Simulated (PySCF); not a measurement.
Isomers of C8H8ClP.

All values: PBE0/pcSseg-1 (PySCF) at GFN2-xTB geometries, gas phase, one conformer each.

**Question.** Rank by the highest IAO charge on any atom, highest value first.
A. `[Cl:1][c:2]1[cH:3][cH:4][c:5]([P:6]2[CH2:7][CH2:8]2)[cH:9][cH:10]1` with C4–C5–P6–C7 68°
B. `[Cl:1][c:2]1[cH:3][cH:4][p:5][c:6]([CH:7]2[CH2:8][CH2:9]2)[cH:10]1` with P5–C6–C7–C8 -34°
C. `[Cl:1][c:2]1[p:3][cH:4][cH:5][cH:6][c:7]1[CH:8]1[CH2:9][CH2:10]1` with C6–C7–C8–C9 -108°
D. `[Cl:1][c:2]1[cH:3][c:4]([CH:5]2[CH2:6][CH2:7]2)[cH:8][cH:9][p:10]1` with C3–C4–C5–C6 -35°
E. `[Cl:1][c:2]1[cH:3][cH:4][c:5]([CH:6]2[CH2:7][CH2:8]2)[p:9][cH:10]1` with C4–C5–C6–C7 144°

**Answer.** A (+0.408 e), C (+0.386 e), D (+0.364 e), E (+0.344 e), B (+0.318 e).

**Question.** Rank by dipole moment, lowest first.
A. `[Cl:1][c:2]1[cH:3][cH:4][c:5]([P:6]2[CH2:7][CH2:8]2)[cH:9][cH:10]1` with C4–C5–P6–C7 68°
B. `[Cl:1][c:2]1[cH:3][cH:4][p:5][c:6]([CH:7]2[CH2:8][CH2:9]2)[cH:10]1` with P5–C6–C7–C8 -34°
C. `[Cl:1][c:2]1[cH:3][c:4]([CH:5]2[CH2:6][CH2:7]2)[cH:8][cH:9][p:10]1` with C3–C4–C5–C6 -35°
D. `[Cl:1][c:2]1[p:3][cH:4][cH:5][cH:6][c:7]1[CH:8]1[CH2:9][CH2:10]1` with C6–C7–C8–C9 -108°
E. `[Cl:1][c:2]1[cH:3][p:4][cH:5][c:6]([CH:7]2[CH2:8][CH2:9]2)[cH:10]1` with C5–C6–C7–C8 145°

**Answer.** B (1.00 D), A (1.60 D), E (2.52 D), D (2.68 D), C (3.57 D).

All values together:

```tsv
SMILES	μ (D)	HOMO (eV)	LUMO (eV)	lowest IAO charge (e)	highest IAO charge (e)	lowest Hirshfeld charge (e)	highest Hirshfeld charge (e)
Clc1ccpc(C2CC2)c1	1.00	-6.81	-1.70	-0.361 (C)	+0.318 (P)	-0.100 (C)	+0.096 (P)
Clc1cc(C2CC2)ccp1	3.57	-6.79	-1.66	-0.368 (C)	+0.364 (P)	-0.102 (C)	+0.071 (P)
Clc1ccc(C2CC2)pc1	2.37	-6.82	-1.77	-0.382 (C)	+0.344 (P)	-0.118 (C)	+0.112 (P)
Clc1pcccc1C1CC1	2.68	-7.09	-1.71	-0.380 (C)	+0.386 (P)	-0.106 (C)	+0.083 (P)
Clc1ccc(P2CC2)cc1	1.60	-6.84	-0.82	-0.428 (C)	+0.408 (P)	-0.121 (C)	+0.116 (P)
Clc1cpcc(C2CC2)c1	2.52	-7.24	-1.74	-0.402 (C)	+0.402 (P)	-0.126 (C)	+0.104 (P)
```

Conformers: `[Cl:1][c:2]1[cH:3][cH:4][p:5][c:6]([CH:7]2[CH2:8][CH2:9]2)[cH:10]1` with P5–C6–C7–C8 -34°; `[Cl:1][c:2]1[cH:3][c:4]([CH:5]2[CH2:6][CH2:7]2)[cH:8][cH:9][p:10]1` with C3–C4–C5–C6 -35°; `[Cl:1][c:2]1[cH:3][cH:4][c:5]([CH:6]2[CH2:7][CH2:8]2)[p:9][cH:10]1` with C4–C5–C6–C7 144°; `[Cl:1][c:2]1[p:3][cH:4][cH:5][cH:6][c:7]1[CH:8]1[CH2:9][CH2:10]1` with C6–C7–C8–C9 -108°; `[Cl:1][c:2]1[cH:3][cH:4][c:5]([P:6]2[CH2:7][CH2:8]2)[cH:9][cH:10]1` with C4–C5–P6–C7 68°; `[Cl:1][c:2]1[cH:3][p:4][cH:5][c:6]([CH:7]2[CH2:8][CH2:9]2)[cH:10]1` with C5–C6–C7–C8 145°.

Run times: 6 timed runs behind this (PBE0/pcSseg-1 NMR shielding; inputs of 18 atoms) needed 32 s to 2.2 min of wall time each (median 51 s), on one thread of Arm Neoverse V1 or Intel Xeon 6975P-C (where recorded). Some hosts were shared, so the times are rough.
